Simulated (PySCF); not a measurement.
Numbering as in the mapped SMILES `[CH2:1]=[CH:2][C:3]([CH:4]=[CH2:5])=[N:6]/[N:7]=[CH:8]/[C:9]([F:10])([F:11])[F:12]` (H(Xn): hydrogen on atom n). Ha(C1), Ha(C5) are cis to C3; Hb(C1), Hb(C5) are trans to C3.

How the numbers were obtained: structure optimised with GFN2-xTB, NMR shieldings at PBE0/pcSseg-1/GIAO, in PySCF (fast rotation and ring inversion assumed for equivalent nuclei, one computed conformer, no solvent model, non-relativistic Hamiltonian).

Shifts are taken against calculated references (same method and geometry level): 13C (σ = 186.93 ppm) vs TMS.

Do the 13C shifts follow the atomic charges (in e)? Tabulate both.

Answers


```
atoms  hybridisation  δ (ppm)  σ para (ppm)  Hirshfeld    IAO  Mulliken  ESP-fitted
   C2            sp2    135.6          -205      -0.05  -0.17     -0.16       -0.20
   C4            sp2    132.7          -204      -0.05  -0.16     -0.25       -0.29
   C5            sp2    130.7          -197      -0.08  -0.28     -0.06       -0.35
   C9            sp3    130.2          -189      +0.25  +0.80     +0.81       +0.58
   C1            sp2    127.5          -196      -0.08  -0.29     -0.11       -0.40
   C3            sp2    125.5          -194      +0.06  +0.11     +0.18       +0.35
   C8            sp2    113.7          -183      -0.03  -0.12     -0.01       -0.04
```

Correlation coefficients of δ with charge over these carbons: Hirshfeld -0.01, IAO +0.04, Mulliken -0.07, ESP-fitted -0.16; with the paramagnetic shielding -0.84. Among the 6 sp2 carbons alone: Hirshfeld -0.34, IAO -0.27, Mulliken -0.53, ESP-fitted -0.40. With so few points, grouped by hybridisation, these coefficients are fragile. Charge is one influence among several: hybridisation and low-lying excitations act through the paramagnetic term.

Shifts are as computed. Against solution values, carbons near 30 ppm lie about +3 ppm off and those near 130 ppm about +5 ppm. Of 1211 compounds with measured shifts, 218 miss one by over three times the rms of a fit or turn the order of signals round; such compounds aren't used in these exercises.

Timing: the PBE0/pcSseg-1 NMR shielding run behind this (19 atoms in its input) took 2.7 min of wall time on one thread (processor not recorded).
